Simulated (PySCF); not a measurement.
F$_{3}$La, triplet, geometry from GFN2-xTB (such geometries of metal compounds can be far from the true shape) (an excited state: the ground state of LaF$_{3}$ is a closed-shell singlet) (core potentials on La).

Here is a job for PySCF.
```python
from pyscf import gto, scf, dft

mol = gto.M(
    atom='''
La    0.00000000   -0.00000000    0.00000000
F    -1.73418446   -1.07254064    0.04451376
F     0.01511140    1.88215686   -0.78547938
F     1.71907306   -0.80961621    0.74096562
''',
    basis='def2-sv(p)',
    ecp={'La': 'def2-sv(p)'},
    spin=2,
    verbose=3,
)

mf = dft.UKS(mol)
mf.xc = 'pbe'
mf.kernel()
mo_i, mo_e, stable_i, stable_e = mf.stability(internal=True, external=False, return_status=True, nroots=6, tol=1e-6)
print('internally stable:', stable_i, ' externally stable:', stable_e)
if not stable_i:
    umf = mf.copy()
    umf.scf_summary = {}
    umf.kernel(umf.make_rdm1(mo_i, mf.mo_occ))
```

Q: Estimate the Mulliken (on the basis functions themselves) charges in atom order that PBE/def2-SV(P) in PySCF returns for this input.

A: La1 0.85, F2 -0.29, F3 -0.29, F4 -0.28

Q: Predict the HOMO energy from PBE/def2-SV(P).

A: -3.19 eV

Q: Predict the <S^2> from PBE/def2-SV(P).

A: 2.002

Q: What is the computed total energy (PBE/def2-SV(P))?

A: -330.618157 Ha

Q: What nuclear repulsion energy does PBE/def2-SV(P) give?

A: 113.4605 Eh

Q: Estimate the number of basis functions that PBE/def2-SV(P) returns for this input.

A: 67

These values belong to the first SCF solution of the triplet, which the stability check found internally unstable. The second SCF run, started from the rotated orbitals, ended slightly lower, at -330.618181 Ha. The HOMO is that of the spin-up electrons.
